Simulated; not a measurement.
Consider the formal exchange of groups at the Al–S bond: `FC[S][AlH2]` + `O[SiH](F)CCl` → `O[Si](F)([AlH2])CCl` + `FCS`.

Calculated with an electronic-structure code (gas phase, PBE0-D4/def2-TZVP geometries, no zero-point term in ΔE). CBS: MP2 limit from def2 TZ/QZ plus the TZ coupled-cluster correction, frozen cores. Functionals use def2-TZVPP. HSE06 is defined as in plane-wave codes. One conformer a species, not always the lowest. Close contacts that the SMILES don't draw, and that count in the energies: Al···F 2.00 Å in `FC[S][AlH2]`; Cl···Al 2.57 Å in `O[Si](F)([AlH2])CCl`.

CCSD(T)/CBS gives +28.6 kcal/mol.

Question: Another level gave +24.0 kcal/mol. Which?
A. LC-ωPBE/def2-TZVPP
B. CCSD/def2-TZVPP
C. revPBE/def2-TZVPP
D. HSE06-D4/def2-TZVPP

Answer: D. HSE06-D4 24.0, revPBE 22.3, LC-ωPBE 26.7, CCSD/def2-TZVPP 28.8 kcal/mol.

Largest T1 diagnostic among the species: 0.012.

Leaving LDA and LC-ωPBE aside and taking each functional with its dispersion term where it has one, the values, not all of them listed here, spread over 6.8 kcal/mol, from PBE-D4 to B97M-V. From PBE to PBE0 (25 % exact exchange), in def2-TZVPP and without D4, ΔE moves by +1.9 kcal/mol. At CCSD(T), def2-SVP lies +1.8 kcal/mol from the extrapolated value and def2-TZVPP −0.1 kcal/mol.

CCSD(T)/CBS has its own doubt, a few kJ/mol and more with outer-core shells, so smaller differences from it don't rank the levels.

Wall-clock times of runs on species here (6 to 11 atoms): PBE-D4/def2-TZVPP single point (4 runs), 1.1 to 4.1 s each; PBE0-D4/def2-TZVPP single point (4 runs), 1.2 to 6 s each; PBE0-D4/def2-TZVP relaxation (4 runs), 13 to 56 s each; PBE0-D4/def2-TZVP vibrational analysis (4 runs), 38 s to 4.8 min each. They ran on 2 to 4 threads of AMD EPYC 9R45 or Arm Neoverse V1 (where recorded). Some hosts were shared with other jobs. The program was a development build.
